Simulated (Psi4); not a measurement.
H6AlN, singlet, geometry from GFN2-xTB (such geometries of metal compounds can be far from the true shape).

Here is a job for Psi4.
```
memory 2 GB

molecule mol {
0 1
  Al   -0.643903   -0.123823    0.469415
  H     0.102186   -0.785350    1.682423
  H    -1.098604    1.373046    0.604630
  H    -1.442975   -1.056794   -0.508696
  N     0.994967    0.191333   -0.725347
  H     0.721601    0.631435   -1.601314
  H     1.456499   -0.689530   -0.941692
  H     1.667259    0.797562   -0.260322
}

set basis def2-svp
set reference rhf
set freeze_core true

energy('ccsd(t)')
print_variables()
```

Question: What does this run give for the number of basis functions, total energy, coupled-cluster correlation energy (without the perturbative part)?

Answer: 
number of basis functions: 62
total energy: -300.064200 Ha
coupled-cluster correlation energy (without the perturbative part): -0.3068 Eh
